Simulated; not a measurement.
Stepwise reaction of `CO[SiH2]N` with hydrogen fluoride, as a gas-phase model of exchange steps in deposition or etching. ΔE in kJ/mol.

Calculated with an electronic-structure code (gas phase, PBE0-D4/def2-TZVP geometries, no zero-point term in ΔE). CCSD(T)/CBS is the MP2 limit (def2-TZVPP, def2-QZVPP) plus CCSD(T) − MP2 in def2-TZVPP, frozen cores. This one scheme is used for every species. Functionals use def2-TZVPP. B3LYP here is the variant with VWN-RPA as its local correlation; programs differ in this. One conformer a species, not always the lowest.

| step | reaction | PBE-D4 | B3LYP-D4 | ωB97M-V | CCSD(T)/CBS |
| --- | --- | --- | --- | --- | --- |
| 1 | `CO[SiH2]N` + H–F → `CO[SiH](N)F` + H₂ | -134.6 | -144.7 | -145.3 | -141.5 |

Give the row of step 2, `CO[SiH](N)F` + H–F → `CO[Si](N)(F)F` + H₂. (Estimate.)

The calculation gave: 
| step | reaction | PBE-D4 | B3LYP-D4 | ωB97M-V | CCSD(T)/CBS |
| --- | --- | --- | --- | --- | --- |
| 2 | `CO[SiH](N)F` + H–F → `CO[Si](N)(F)F` + H₂ | -131.9 | -142.0 | -142.5 | -139.1 |

By hand: ΔE of the 2 steps together at CCSD(T)/CBS.

(-141.5) + (-139.1) = -280.6 kJ/mol, or -140.3 kJ/mol a step.

In ΔE the steps differ by no more than 2.4 kJ/mol. All are downhill at CCSD(T)/CBS. PBE-D4 differs from CCSD(T)/CBS by 6.9 to 7.2 kJ/mol a step. Isolated molecules leave out the surface, adducts and barriers. Largest T1 diagnostic: 0.011.

Wall times of runs on species here (2 to 11 atoms): CCSD(T)/def2-QZVPP single point (3 runs), 0.15 to 20 s each on 2 threads, plus one NVIDIA H100 GPU for one of the runs; PBE0-D4/def2-TZVP vibrational analysis (4 runs), 0.15 s to 2.9 min each on 2 to 4 threads. They ran on AMD EPYC 7R13 or Arm Neoverse V1 (where recorded). Some hosts and some GPUs were shared with other jobs. The program was a development build.
